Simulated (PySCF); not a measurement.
Compound: 4-methoxybenzylamine, C₈H₁₁NO.
Cartesian coordinates in Å at the GFN2-xTB level; atoms count from 1:
```xyz
21
C8H11NO angstrom
C      3.6508    0.1681    0.7545
O      2.8940   -0.2142   -0.3672
C      1.5380   -0.0692   -0.3184
C      0.8434   -0.4485   -1.4667
C     -0.5303   -0.3365   -1.5209
C     -1.2474    0.1580   -0.4388
C     -2.7483    0.2645   -0.4712
N     -3.3228   -0.5963    0.5581
C     -0.5520    0.5270    0.7025
C      0.8257    0.4191    0.7717
H      3.5259    1.2322    0.9814
H      4.6895   -0.0219    0.4876
H      3.3912   -0.4245    1.6382
H      1.4054   -0.8312   -2.3041
H     -1.0514   -0.6353   -2.4196
H     -3.0507    1.2906   -0.2356
H     -3.1098    0.0303   -1.4869
H     -4.3358   -0.5499    0.5314
H     -3.0504   -1.5600    0.3934
H     -1.1036    0.8984    1.5524
H      1.3297    0.7161    1.6782
```

NICS is the negative of the GIAO shielding at a point without a nucleus: at the ring centre (0) and 1 Å above and below it (1); zz is the component along the ring normal. Level: GIAO PBE0/pcSseg-1 (PySCF, non-relativistic, gas phase) on the GFN2-xTB geometry, one conformer.

Ring bond lengths (Å), with Mayer bond orders in brackets: C3–C4 1.395 (1.39), C4–C5 1.379 (1.47), C5–C6 1.389 (1.40), C6–C9 1.387 (1.41), C9–C10 1.384 (1.44), C10–C3 1.391 (1.35).

Question: What do the NICS probes read (ppm)?

Answer: 
```csv
ring,type,NICS(0),"NICS(1), two faces","NICS(1)zz, two faces",rms pucker (Å),"centre to ring atoms, mean (Å)"
C3–C4–C5–C6–C9–C10,6-membered carbocycle; formal bonds all aromatic,-9.3,-11.1 / -11.1,-27.1 / -26.8,0.00,1.39
```

Question: What do they say, and how far can they be read as aromaticity?

Answer: 
- C3–C4–C5–C6–C9–C10: mean NICS(1)zz -26.9 ppm, shielded. The ring is flat and has no four-coordinate atom; by the NICS criterion it is aromatic.

Question: And the bond-length index? Use HOMA with the parameters of Krygowski (1993).

Answer: 
- C3–C4–C5–C6–C9–C10: HOMA 0.99 = 1 − EN − GEO, with mean bond length 1.387 Å, EN = α(Ropt − mean)² = 0.000 and GEO = α × variance = 0.006. The geometric and the magnetic index point the same way.

Question: What are the shieldings of the ring atoms and their hydrogens in the same run (means over atoms taken as equivalent)?

Answer: 
| atoms | environment | σ isotropic (ppm) |
| --- | --- | --- |
| C3 | aromatic carbon bearing oxygen | 20.8 |
| C4 (×2) | aromatic CH carbon | 69.5 |
| C5 (×2) | aromatic CH carbon | 50.8 |
| C6 | substituted aromatic carbon | 47.2 |
| H14 (×2) | aromatic hydrogen | 24.72 |
| H15 (×2) | aromatic hydrogen | 24.00 |

Time: 43 s wall; peak memory 0.94 GiB. Hardware: an Arm Neoverse V2 with one thread, no GPU, shared host. This is the whole shielding run at PBE0/pcSseg-1, SCF included.
